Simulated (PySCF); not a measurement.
This PySCF input asks for the NMR shieldings of `C#C[C@@H]1C[C@@H]2C[C@@H]21`, C7H8; the geometry comes from GFN2-xTB.

```python
import basis_set_exchange as bse
import numpy as np
from pyscf import gto, dft
from pyscf.prop import nmr

atoms = """
C     2.653083   -0.941807    0.509840
C     1.513292   -0.731342    0.810522
C     0.131099   -0.463258    1.125949
C    -0.930234   -0.991010    0.121660
C    -1.391259    0.440818   -0.113268
C    -0.239182    1.251719   -0.616365
C    -0.356175    0.963458    0.847749
H     3.656620   -1.130167    0.269276
H    -0.078104   -0.782314    2.149723
H    -1.679120   -1.623384    0.593413
H    -0.529306   -1.498837   -0.755498
H    -2.418431    0.737723   -0.247858
H    -0.457572    2.264051   -0.922857
H     0.542447    0.774784   -1.189874
H    -0.421570    1.737555    1.594673
"""
names = dict.fromkeys(["C", "H"], "pcSseg-1")
basis = {el: gto.basis.parse(bse.get_basis(n, elements=[el], fmt="nwchem")) for el, n in names.items()}
mol = gto.M(atom=atoms, basis=basis, charge=0, verbose=0)
mf = dft.RKS(mol, xc="PBE0")
mf.grids.level = 2
mf.grids.alignment = dft.numint.BLKSIZE   # the property module wants whole blocks of grid points
mf.conv_tol = 1e-9
mf.kernel()

calc = nmr.RKS(mf)   # GIAO
C = mf.mo_coeff
Co = C[:, mf.mo_occ > 0]
resp = mf.gen_response(singlet=True, hermi=2)
def vind(x):   # induced exchange potential for any number of trial vectors
    d = np.einsum("pi,xij,qj->xpq", C, 2 * x.reshape(-1, C.shape[1], Co.shape[1]), Co, optimize=True)
    return np.einsum("xpq,pi,qj->xij", resp(d - d.transpose(0, 2, 1)), C, Co, optimize=True).ravel()
mo1, _ = nmr.rhf.solve_mo1(calc, with_cphf=vind)
sigma = calc.kernel(mo1)
for i, s in enumerate(sigma):   # ppm
    print("%2d %-2s %9.2f" % (i, mol.atom_pure_symbol(i), np.trace(s) / 3))
```

Problem. What does it print?

Solution. 
```
 0 C     109.74
 1 C      96.08
 2 C     161.69
 3 C     153.17
 4 C     173.20
 5 C     173.23
 6 C     167.13
 7 H      30.14
 8 H      28.71
 9 H      29.27
10 H      30.28
11 H      30.23
12 H      31.08
13 H      30.77
14 H      29.96
```

These numbers come from an equivalent density-fitted implementation of the same equations, which agrees with the script to about 0.01 ppm for H and up to a few tenths of a ppm for heavy atoms, so last digits may differ.

Size and cost of the density-fitted run: 159 basis functions, 22 s wall time on 1 thread of an Intel Xeon Platinum 8488C, shared host; peak memory 0.73 GiB.
